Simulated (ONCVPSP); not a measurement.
**Configuration tests for Sn (Z = 50) (ONCV)**

ONCVPSP 4.0.1 input, shortened (lines: element, Z, core and valence counts, functional; n l f; lmax; l rc ep ncon nbas qcut; lloc lpopt rc5 dvloc0; l nproj debl; icmod fcfact rcfact), PBE, scalar-relativistic:

```
  Sn 50.00    9    2        4      upf
    1    0    2.00
    2    0    2.00
    2    1    6.00
    3    0    2.00
    3    1    6.00
    3    2   10.00
    4    0    2.00
    4    1    6.00
    4    2   10.00
    5    0    2.00
    5    1    1.50
    2
    0    1.95    0.00    5    9    2.80
    1    2.70    0.00    5    9    2.70
    2    2.05    0.42    3    6    3.90
    0    5    1.95    0.00
    0    0    3.70
    1    1    1.50
    2    3    0.70
    0    0.00    0.00
```

Energies are relative to the spin-unpolarised reference configuration 5s2 5p1.5; without spin polarisation the order of configurations can differ from experiment.

```json
{"valence configuration": "5s2 5p2", "charge": "0", "ΔE all-electron (eV)": "-2.616", "error AE − PS (meV)": "+1.3"}
{"valence configuration": "5s2 5p1", "charge": "+1", "ΔE all-electron (eV)": "4.259", "error AE − PS (meV)": "0.0"}
{"valence configuration": "5s2 5p0", "charge": "+2", "ΔE all-electron (eV)": "18.212", "error AE − PS (meV)": "+20"}
{"valence configuration": "5s1 5p3", "charge": "0", "ΔE all-electron (eV)": "4.362", "error AE − PS (meV)": "+23"}
```

Levels in the configuration 5s2 5p0:

```tsv
level	all-electron (eV)	pseudo (eV)
5s	-26.091	-26.077
```

Note: ghosts flagged at negative energy: d at -28.6 eV; GHOST(+) flagged for d at 566.3 eV. A true bound ghost makes a file unfit for plane-wave use.

The ONCVPSP run behind this took 3 s of wall time on one thread (processor not recorded).
